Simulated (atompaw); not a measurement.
**Pseudopotential generation for cadmium: PAW (atompaw), PBE, scalar-relativistic.**

```json
{
 "Element": "cadmium (Cd)",
 "Generator": "atompaw 4.2.0.5",
 "Type": "PAW",
 "Functional": "PBE",
 "Relativity": "scalar-relativistic",
 "Frozen core": "[Ar] 3d10",
 "Valence charge": "20",
 "Reference configuration": "4s2 4p6 4d9 5s0 5p0 (charge +3)",
 "Partial waves": "4s (bound); 5s (bound, empty); 4p (bound); 5p (bound, empty); 4d (bound); 4d channel at 0.05 Ry",
 "Local potential": "bessel scheme, radius 0.90 bohr",
 "Core correction": "smooth core density matched at 1.10 bohr",
 "Augmentation charge": "besselshape compensation charge, radius 1.15 bohr; PAW radius 1.35 bohr; waves and projectors: bloechl"
}
```

All-electron outer shells of the reference configuration (PBE, scalar-relativistic, ld1.x):

| shell | level (eV) | outermost node (bohr) | outermost maximum (bohr) |
| --- | --- | --- | --- |
| 3d | -429.71 | – | 0.27 |
| 4s | -141.44 | 0.43 | 0.79 |
| 4p | -102.27 | 0.43 | 0.84 |
| 4d | -45.82 | 0.41 | 0.97 |
| 5s | -32.26 | 1.05 | 2.05 |
| 5p | -24.21 | 1.16 | 2.38 |

Problem. Does this generation succeed?

Solution. No. atompaw 4.2.0.5 stopped with "atompaw: terminating projector 1000": the iteration for the Blöchl projector did not settle.

The atompaw run behind this lasted 2.2 s of wall time on one thread (processor not recorded).
